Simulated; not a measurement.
Reactions of `C=[C]([SiH3])[GaH2]`.

Calculated with an electronic-structure code (gas phase, PBE0-D4/def2-TZVP geometries, no zero-point term in ΔE). CBS: MP2 limit from def2 TZ/QZ plus the TZ coupled-cluster correction, frozen cores. This one scheme is used for every species. DFT in def2-TZVPP. For Ga, Se outer-core shells are correlated without core-valence functions, which leaves a few kJ/mol of doubt a bond. Scalar relativity is left out up to krypton. One conformer a species, not always the lowest.

```tsv
reaction	PBE-D4 (kJ/mol)	CCSD(T)/CBS(def2) (kJ/mol)
`C=[C]([SiH3])[GaH2]` + `C[SiH](F)BN` → `C[SiH](F)B[SiH3]` + `C=[C](N)[GaH2]`	195	215
`C=[C]([SiH3])[GaH2]` + CH₃OH → `C=[C]([GaH2])OC` + SiH₄	35	50
`C=[C]([SiH3])[GaH2]` + H₂S → `C=C([SiH3])S` + `[GaH3]`	34	50
`C=[C]([SiH3])[GaH2]` → `[SiH3][CH]1[CH2][GaH]1`	-1	28
`C=[C]([SiH3])[GaH2]` + `CBN` → `CB[NH][GaH2]` + `C=C[SiH3]`	-30	-36
`C=[C]([SiH3])[GaH2]` → `C[CH]1[SiH2][GaH]1`	21	48
`C=[C]([SiH3])[GaH2]` + `CCNN` → `CC[NH][GaH2]` + `C=C(N)[SiH3]`	-172	-167
`C=[C]([SiH3])[GaH2]` + H₂Se → `C=C([SiH3])[SeH]` + `[GaH3]`	33	43
`C=[C]([SiH3])[GaH2]` + `FCS` → `FCS[SiH3]` + `C=[CH][GaH2]`	-47	-46
`C=[C]([SiH3])[GaH2]` + `B1CN1` → `[GaH2][N]1BC1` + `C=C[SiH3]`	-59	-64
```

Largest T1 diagnostic: 0.017, for `[SiH3][CH]1[CH2][GaH]1`.

Wall times of runs on species here (3 to 13 atoms): PBE-D4/def2-TZVPP single point (25 runs), 0.2 to 4.8 s each; CCSD(T)/def2-TZVPP single point (25 runs), 0.3 s to 4.6 min each. They ran on 2 to 4 threads of various AMD EPYC, Arm Neoverse and Intel Xeon processors (where recorded). Some hosts were shared, and the program was a development build.
